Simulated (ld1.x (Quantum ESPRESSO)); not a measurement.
# uranium TM semilocal: all-electron and pseudo phase curves

```json
{"Element": "uranium", "Generator": "ld1.x (Quantum ESPRESSO) 7.5", "Type": "norm-conserving Troullier–Martins (semilocal form)", "Functional": "BP86", "Relativity": "scalar-relativistic", "Frozen core": "[Xe] 4f14 5d10", "Valence charge": "14", "Reference configuration": "5f3 6s2 6p6 6d1 7s0 7p0 (charge +2)", "Partial waves": "6s (bound): rc 2.60 bohr; 6d (bound): rc 2.30 bohr; 5f (bound): rc 1.20 bohr; 6p (bound): rc 2.95 bohr", "Local potential": "the p channel", "Core correction": "Bessel-smoothed model core inside 1.05 bohr"}
```

The phase is arctan(r·u′/u) with u = r·R(r), unwrapped; energies in Ry, scanned from -6 to 5 Ry. A pole is an energy at which the radial function vanishes at the test radius. The pseudo phase is shifted by a multiple of π to meet the all-electron one at the reference energy, and phase errors are pseudo minus all-electron; the curves can meet again beyond the range given. Levels narrower than the energy grid can be missing from the lists of poles.

```csv
channel,radius (bohr),reference energy (Ry),"poles, all-electron","poles, pseudo",unbroken range about the reference energy with phases within 0.05 rad,phase error 1 Ry above the reference energy (rad)
s,3.19,-4.49,"-4.45, 1.00","-4.45, -0.50, 4.37",below -2.4,-0.007
p,3.19,-2.67,"-2.51, 2.62","-2.51, 1.65",below -1.1,-0.015
d,3.19,-1.05,-0.29,"-0.30, 4.63",below 1.4,-0.002
f,3.19,-1.21,"-1.12, 2.53","-1.12, 2.53",the whole range,+0.000
```

Note: ghost state, extra bound levels that the all-electron valence spectrum of the same l lacks: p at -10.4 eV; the semilocal form is local in each channel, so this says nothing of the separable form that plane-wave codes build from it. A true bound ghost makes a file unfit for plane-wave use.

Phases in the d channel:

```json
{"E (Ry)": "-6.00", "all-electron": "1.427", "pseudo": "1.427"}
{"E (Ry)": "-5.74", "all-electron": "1.423", "pseudo": "1.423"}
{"E (Ry)": "-5.48", "all-electron": "1.419", "pseudo": "1.419"}
{"E (Ry)": "-5.22", "all-electron": "1.414", "pseudo": "1.414"}
{"E (Ry)": "-4.96", "all-electron": "1.408", "pseudo": "1.408"}
{"E (Ry)": "-4.70", "all-electron": "1.402", "pseudo": "1.402"}
{"E (Ry)": "-4.44", "all-electron": "1.395", "pseudo": "1.395"}
{"E (Ry)": "-4.18", "all-electron": "1.387", "pseudo": "1.387"}
{"E (Ry)": "-3.92", "all-electron": "1.378", "pseudo": "1.378"}
{"E (Ry)": "-3.66", "all-electron": "1.367", "pseudo": "1.367"}
{"E (Ry)": "-3.40", "all-electron": "1.354", "pseudo": "1.354"}
{"E (Ry)": "-3.14", "all-electron": "1.339", "pseudo": "1.338"}
{"E (Ry)": "-2.88", "all-electron": "1.319", "pseudo": "1.319"}
{"E (Ry)": "-2.62", "all-electron": "1.293", "pseudo": "1.292"}
{"E (Ry)": "-2.36", "all-electron": "1.257", "pseudo": "1.256"}
{"E (Ry)": "-2.10", "all-electron": "1.202", "pseudo": "1.201"}
{"E (Ry)": "-1.84", "all-electron": "1.108", "pseudo": "1.107"}
{"E (Ry)": "-1.58", "all-electron": "0.905", "pseudo": "0.903"}
{"E (Ry)": "-1.32", "all-electron": "0.285", "pseudo": "0.283"}
{"E (Ry)": "-1.06", "all-electron": "-0.868", "pseudo": "-0.868"}
{"E (Ry)": "-0.80", "all-electron": "-1.319", "pseudo": "-1.319"}
{"E (Ry)": "-0.54", "all-electron": "-1.485", "pseudo": "-1.486"}
{"E (Ry)": "-0.28", "all-electron": "-1.574", "pseudo": "-1.575"}
{"E (Ry)": "-0.02", "all-electron": "-1.635", "pseudo": "-1.637"}
{"E (Ry)": "0.24", "all-electron": "-1.685", "pseudo": "-1.688"}
{"E (Ry)": "0.50", "all-electron": "-1.733", "pseudo": "-1.739"}
{"E (Ry)": "0.76", "all-electron": "-1.787", "pseudo": "-1.796"}
{"E (Ry)": "1.02", "all-electron": "-1.855", "pseudo": "-1.872"}
{"E (Ry)": "1.28", "all-electron": "-1.954", "pseudo": "-1.988"}
{"E (Ry)": "1.54", "all-electron": "-2.123", "pseudo": "-2.205"}
{"E (Ry)": "1.80", "all-electron": "-2.478", "pseudo": "-2.701"}
{"E (Ry)": "2.06", "all-electron": "-3.217", "pseudo": "-3.570"}
{"E (Ry)": "2.32", "all-electron": "-3.920", "pseudo": "-4.115"}
{"E (Ry)": "2.58", "all-electron": "-4.247", "pseudo": "-4.348"}
{"E (Ry)": "2.84", "all-electron": "-4.403", "pseudo": "-4.467"}
{"E (Ry)": "3.10", "all-electron": "-4.493", "pseudo": "-4.538"}
{"E (Ry)": "3.36", "all-electron": "-4.551", "pseudo": "-4.587"}
{"E (Ry)": "3.62", "all-electron": "-4.592", "pseudo": "-4.623"}
{"E (Ry)": "3.88", "all-electron": "-4.623", "pseudo": "-4.652"}
{"E (Ry)": "4.14", "all-electron": "-4.649", "pseudo": "-4.675"}
{"E (Ry)": "4.40", "all-electron": "-4.670", "pseudo": "-4.696"}
{"E (Ry)": "4.66", "all-electron": "-4.688", "pseudo": "-4.714"}
{"E (Ry)": "4.92", "all-electron": "-4.704", "pseudo": "-4.732"}
```

The phases are scanned on a grid, which can step over a narrow ghost, so a range of agreement may be shorter than given.

Time and hardware: the run behind this needed 4 s (wall time) on one thread (processor not recorded).
